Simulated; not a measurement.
F2Si (SMILES F[Si]F), singlet, at a GFN2-xTB geometry.

The input:
Input:
```yaml
crystal:
  periodic: [false, false, false]
  atoms:
    - {symbol: Si, position_ang: [-0.03685565, -0.01764442, 0.62704345]}
    - {symbol: F, position_ang: [1.00111955, -0.63280559, -0.44873539]}
    - {symbol: F, position_ang: [-0.94378855, 0.66025247, -0.52666553]}
basis:
  gaussian:
    orbitals: 6-31G
hamiltonian:
  xc: {name: PBE-QIDH}
```

**Question.** Estimate the total energy that the program with PBE-QIDH/6-31G returns for this input.

**Answer.** -488.618302 Ha

**Question.** Predict the number of basis functions from PBE-QIDH/6-31G.

**Answer.** 31

**Question.** Give the MP2 correlation energy at the level PBE-QIDH/6-31G.

**Answer.** -0.3364 Eh
